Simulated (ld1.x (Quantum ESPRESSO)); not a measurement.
# Logarithmic derivatives: francium, PAW

Fr, PAW, made with ld1.x (Quantum ESPRESSO) 7.5 (LDA (PZ), scalar-relativistic). Core [Xe] 4f14 5d10, reference 6s2 6p6 6d0 7s1 7p0. Waves: 6s (bound): rcut 2.25, rcutus 2.75 bohr; 7s (bound): rcut 2.25, rcutus 2.75 bohr; 6p (bound): rcut 3.35, rcutus 3.75 bohr; 7p (bound, empty): rcut 3.35, rcutus 3.75 bohr; 6d (bound, empty): rcut 3.80, rcutus 4.70 bohr; 6d channel at 3.6 Ry: rcut 3.80, rcutus 4.70 bohr. Local part: all-electron potential smoothed inside 4.65 bohr (lloc = -1). Core correction: Bessel-smoothed model core inside 2.80 bohr. Augmentation charge: BESSEL, radius 1.80 bohr.

The phase is arctan(r·u′/u) with u = r·R(r), unwrapped; energies in Ry, scanned from -4 to 5 Ry. A pole is an energy at which the radial function vanishes at the test radius. The pseudo phase is shifted by a multiple of π to meet the all-electron one at the reference energy, and phase errors are pseudo minus all-electron; the curves can meet again beyond the range given. Levels narrower than the energy grid can be missing from the lists of poles.

```csv
channel,radius (bohr),reference energy (Ry),"poles, all-electron","poles, pseudo",unbroken range about the reference energy with phases within 0.05 rad,phase error 1 Ry above the reference energy (rad)
s,5.09,-0.17,"0.34, 2.73","0.34, 2.98",below 1.1,+0.012
p,5.09,-0.05,"-0.89, 0.95, 3.57","-0.89, 0.97, 4.17",below 1.7,+0.005
d,5.09,-0.02,"0.28, 2.05, 4.94","0.29, 2.17",below 0.6,+0.568
```

Phases in the s channel:

| E (Ry) | all-electron | pseudo |
| --- | --- | --- |
| -4.00 | 1.469 | 1.469 |
| -3.76 | 1.465 | 1.465 |
| -3.52 | 1.461 | 1.461 |
| -3.28 | 1.457 | 1.457 |
| -3.04 | 1.452 | 1.452 |
| -2.80 | 1.446 | 1.446 |
| -2.56 | 1.439 | 1.439 |
| -2.32 | 1.431 | 1.431 |
| -2.08 | 1.433 | 1.433 |
| -1.84 | 1.413 | 1.413 |
| -1.60 | 1.398 | 1.398 |
| -1.36 | 1.378 | 1.379 |
| -1.12 | 1.351 | 1.351 |
| -0.88 | 1.306 | 1.306 |
| -0.64 | 1.221 | 1.221 |
| -0.40 | 0.970 | 0.970 |
| -0.16 | -0.525 | -0.525 |
| 0.08 | -1.387 | -1.386 |
| 0.32 | -1.562 | -1.560 |
| 0.56 | -1.655 | -1.650 |
| 0.80 | -1.744 | -1.733 |
| 1.04 | -1.890 | -1.855 |
| 1.28 | -2.387 | -2.183 |
| 1.52 | -4.003 | -3.594 |
| 1.76 | -4.449 | -4.349 |
| 2.00 | -4.576 | -4.528 |
| 2.24 | -4.639 | -4.606 |
| 2.48 | -4.680 | -4.652 |
| 2.72 | -4.711 | -4.684 |
| 2.96 | -4.739 | -4.710 |
| 3.20 | -4.767 | -4.733 |
| 3.44 | -4.801 | -4.756 |
| 3.68 | -4.849 | -4.781 |
| 3.92 | -4.937 | -4.812 |
| 4.16 | -5.194 | -4.858 |
| 4.40 | -6.697 | -4.942 |
| 4.64 | -7.523 | -5.169 |
| 4.88 | -7.681 | -6.422 |

The run behind this took 2 s (wall time) on one thread (processor not recorded).
